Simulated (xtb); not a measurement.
C2H3O (SMILES C[C]=O), doublet, at a GFN2-xTB geometry.

xtb was given this input:
```
$ xtb mol.xyz --gfn 1 --uhf 1 --alpb acetone --json

# file mol.xyz
6

C     -0.98280623    -0.64031730     0.00918186
C      0.00892753     0.45680593     0.00356209
H     -0.51469410    -1.62955370    -0.00565307
H     -1.60234727    -0.53869636     0.89822118
H     -1.62802750    -0.52448715    -0.85962290
O      1.19854263     0.47422569    -0.01367611
```

Task: What does this run give for the dipole moment, total energy, Mulliken partial charges in atom order?

Result: 
```yaml
dipole_moment: 3.72 D
total_energy: -10.4543 Eh
partial_charges_in_atom_order: C1 -0.12, C2 0.32, H3 0.08, H4 0.08, H5 0.08, O6 -0.43
```
